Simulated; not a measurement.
The table gives one normalised radial function P(r) = r R(r) (large component) of Cf48+ in [Kr] 4d10 4f4 (r in bohr). Method: Dirac Kohn-Sham, LB94 model potential, spin-unpolarised, spherical densities, finite nucleus; open shells fill j = l - 1/2 first; Fermi nuclear charge, rms radius 5.84 fm (estimated from 0.836 A^(1/3) + 0.57 fm); computed with a radial shooting solver on a logarithmic mesh with Libxc functionals.

r,P
0.0009349,0.0002
0.00134,0.0005
0.001921,0.0010
0.002753,0.0023
0.003914,0.0051
0.00561,0.0117
0.008042,0.0270
0.01153,0.0618
0.01652,0.1378
0.02368,0.2919
0.03394,0.5673
0.04865,0.9601
0.06973,1.2951
0.09995,1.1327
0.1433,0.0597
0.2037,-1.4526
0.292,-2.0893
0.4185,-1.2886
0.5998,-0.3254
0.8597,-0.0250

Which n and l does it have? It may be an empty orbital.

Answer. n = 4, l = 2: the number of nodes gives n - l - 1 = 1, the rise at small r points to l (for j = l - 1/2 the large component starts outside the nucleus as r^gamma with gamma = sqrt(l^2 - (Z/c)^2) = 1.87 and the r^(l+1) term takes over further out; the orbital of l - 1 with the same j starts with the same power, but with a larger coefficient, and does not steepen), and the extent must fit the shell. The curve is that of 4d3/2; the two j differ most near the nucleus, where j = l - 1/2 has the larger amplitude, and in heavy atoms j = l - 1/2 is also the more compact. 4d3/2: eigenvalue -2935.8 eV, 1 radial node at r = 0.145 bohr, <r> = 0.293 bohr, 90 % of the charge inside 0.429 bohr.

The run behind this took 0.15 s of wall time on one thread (processor not recorded).
